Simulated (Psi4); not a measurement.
Someone meant to run Psi4 with TPSS/def2-SV(P) on Cl$_{4}$SW, singlet, at a GFN2-xTB geometry (such geometries of metal compounds can be far from the true shape) (core potentials on W).

Input for Psi4:
```
memory 2 GB

molecule {
0 1
W     0.05136557   -0.02213398    0.05443562
S     1.49823173   -0.64560426    1.58777894
Cl   -1.46040727    0.62930529   -1.54769376
Cl    0.27309176    2.15259903    0.49173666
Cl    1.19778788   -0.92365033   -1.63163749
Cl   -1.64416414   -1.15427854    0.95625937
}

set {
  basis def2-sv(p)
  scf_type conv
}

energy('tpss')
print_variables()
```

It wrote (shortened):

```
Traceback (most recent call last):
  File "psi4", line 375, in <module>
  File "<string>", line 26, in <module>

RuntimeError:
Fatal Error: CONV is not a valid choice
The most recent 5 function calls were:

psi::PsiException::PsiException(std::__cxx11::basic_string<char, std::char_traits<char>, std::allocator<char> >, char const*, int)
psi::Data::assign(std::__cxx11::basic_string<char, std::char_traits<char>, std::allocator<char> >)
psi::Options::set_global_str(std::__cxx11::basic_string<char, std::char_traits<char>, std::allocator<char> > const&, std::__cxx11::basic_string<char, std::char_traits<char>, std::allocator<char> > const&)

Printing out the relevant lines from the Psithon --> Python processed input file:
    Cl    1.19778788   -0.92365033   -1.63163749
    Cl   -1.64416414   -1.15427854    0.95625937
    """)
    core.IO.set_default_namespace("")
    core.set_global_option("BASIS", "def2-sv(p)")
--> core.set_global_option("SCF_TYPE", "conv")
    energy('tpss')
    print_variables()

!----------------------------------------------------------------------------------!
!                                                                                  !
! Fatal Error: CONV is not a valid choice                                          !
! The most recent 5 function calls were:                                           !
! psi::PsiException::PsiException(std::__cxx11::basic_string<char,                 !
!     std::char_traits<char>, std::allocator<char> >, char const*, int)            !
! psi::Data::assign(std::__cxx11::basic_string<char, std::char_traits<char>,       !
!     std::allocator<char> >)                                                      !
! psi::Options::set_global_str(std::__cxx11::basic_string<char,                    !
!     std::char_traits<char>, std::allocator<char> > const&,                       !
!     std::__cxx11::basic_string<char, std::char_traits<char>,                     !
!     std::allocator<char> > const&)                                               !
!                                                                                  !
!----------------------------------------------------------------------------------!
```

**Question.** Why isn't this the intended calculation, and what should change?

**Answer.** scf_type has a value that isn't offered. The program stops before any SCF cycle: `Fatal Error: CONV is not a valid choice`. Mend: df, pk, direct or cd, or the default.
```diff
   basis def2-sv(p)
-  scf_type conv
 }
```
The mended run converges to -2305.69688 Eh.
